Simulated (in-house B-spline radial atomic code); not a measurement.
# Es+: [Rn] 5f11 7s1

Method: Dirac-Hartree-Fock, average of configuration, Fermi nucleus of rms radius 5.85048 fm. Calculated with an all-electron radial atomic-structure program (B-spline basis).

Z_r = [3n² - l(l+1)]/(2<r>); Z_e = n√(-2ε); the last column is Slater's effective charge. Values are occupation-weighted means over j. An effective charge above Z reflects the relativistic contraction of the inner shells.

| shell | electrons | ε (eV) | <r> (bohr) | Z_r | Z_e | Slater |
| --- | --- | --- | --- | --- | --- | --- |
| 1s | 2 | -139470 | 0.0122 | 122.94 | 101.25 | 98.70 |
| 2s | 2 | -27012 | 0.0503 | 119.29 | 89.11 | 94.85 |
| 2p | 6 | -22389 | 0.04777 | 104.66 | 81.13 | 94.85 |
| 3s | 2 | -7071.5 | 0.1314 | 102.76 | 68.39 | 87.75 |
| 3p | 6 | -5773.6 | 0.1363 | 91.74 | 61.80 | 87.75 |
| 3d | 10 | -4532.6 | 0.1263 | 83.12 | 54.76 | 77.85 |
| 4s | 2 | -1929.2 | 0.2837 | 84.59 | 47.63 | 71.25 |
| 4p | 6 | -1494 | 0.3057 | 75.23 | 41.92 | 71.25 |
| 4d | 10 | -1027.6 | 0.3189 | 65.85 | 34.76 | 59.85 |
| 4f | 14 | -586.02 | 0.31 | 58.07 | 26.25 | 48.45 |
| 5s | 2 | -462.46 | 0.5827 | 64.35 | 29.15 | 41.35 |
| 5p | 6 | -319.42 | 0.6533 | 55.87 | 24.23 | 41.35 |
| 5d | 10 | -158.07 | 0.764 | 45.16 | 17.04 | 27.85 |
| 6s | 2 | -75.984 | 1.301 | 41.50 | 14.18 | 11.90 |
| 6p | 6 | -39.135 | 1.621 | 32.70 | 10.18 | 11.90 |
| 5f | 11 | -18.22 | 1.132 | 27.83 | 5.79 | 17.50 |
| 7s | 1 | -11.468 | 3.748 | 19.61 | 6.43 | 3.20 |

The least bound orbital is 7s1/2 at -11.47 eV, and it is also the most diffuse (<r> = 3.748 bohr).

Spin-orbit splittings of the orbital energies (j = l + 1/2 above j = l - 1/2 when positive): 2p 5555 eV, 3p 1316 eV, 3d 253.1 eV, 4p 359.8 eV, 4d 64.62 eV, 4f 17.63 eV, 5p 91.43 eV, 5d 14.02 eV, 6p 15.33 eV, 5f 1.944 eV.

For the 1s electron the small component carries 15.1 % of the norm, the zero-frequency Breit interaction raises the level by 663.1 eV, self-energy by 475.5 eV, and vacuum polarisation lowers it by 132.9 eV.

The density falls to 0.001 bohr⁻³ at 4.45 bohr; Σ<r²> = 69.075 bohr² gives, by the non-relativistic formula and without the paramagnetism of open shells, a Langevin diamagnetic susceptibility of -54.71×10⁻⁶ cm³/mol.

A run of the calculation behind this took 3.4 s (wall time) on one thread (processor not recorded).
